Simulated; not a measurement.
`BN(C)[SiH3]` → `BN[SiH3]` + `[CH2]` (triplet) at 400 K and 1 bar (formal loss of a carbene).

Computed with an electronic-structure code on PBE0-D4/def2-TZVP structures; ΔE is electronic, products minus reactants. CCSD(T)/CBS is the MP2 limit (def2-TZVPP, def2-QZVPP) plus CCSD(T) − MP2 in def2-TZVPP, frozen cores. This one scheme is used for every species. Triplets are unrestricted, without spin–orbit coupling.

```tsv
species	CCSD(T)/CBS energy (Eh)	H − E (kJ/mol)	S (J/(mol·K))
`BN(C)[SiH3]`	-411.47782	271.1	354.8
`BN[SiH3]`	-372.22946	191.4	318.7
`[CH2]` (triplet)	-39.09499	59.0	205.7
```

H − E and S are ideal-gas, rigid-rotor, harmonic terms from PBE0-D4/def2-TZVP, with the whole ground term of open shells counted as degenerate. 1 Eh = 2625.50 kJ/mol, R = 8.31446 J/(mol·K).

By hand: ΔE, ΔH, ΔS and ΔG.

ΔE = (-372.22946) + (-39.09499) − (-411.47782) = 0.15337 Eh = 402.7 kJ/mol. Δ(H − E) = 191.4 + 59.0 − 271.1 = -20.7, so ΔH = 382.0 kJ/mol. ΔS = 318.7 + 205.7 − 354.8 = 169.6 J/(mol·K). ΔG = 382.0 − 400 × (169.6)/1000 = 314.2 kJ/mol.

By hand: the equilibrium constant, and the temperature at which ΔG would vanish if ΔH and ΔS stayed fixed.

log₁₀ K = −ΔG/(RT ln 10) = -41.0. ΔG = 0 at ΔH/ΔS = 2252 K.

The number of gas molecules changes by +1, which sets the sign of ΔS. A doubt of 5 kJ/mol in ΔE shifts log₁₀ K by 0.7 here. A triplet takes part, so the spin changes. These are equilibria of isolated gas molecules and say nothing of rates. Largest T1 diagnostic: 0.012 (customary marks: 0.02 for closed shells, 0.045 for open ones).

Wall-clock times of runs on species here (3 to 12 atoms): PBE0-D4/def2-TZVPP single point (3 runs), 0.5 to 4.9 s each; PBE0-D4/def2-TZVP relaxation (3 runs), 2.4 to 52 s each; CCSD(T)/def2-TZVPP single point (3 runs), 1 s to 11 min each; PBE0-D4/def2-TZVP vibrational analysis (3 runs), 1.9 s to 3.8 min each. They ran on 2 to 4 threads of AMD EPYC 7R13 or Arm Neoverse V2 (where recorded). Some hosts were shared, and the program was a development build.
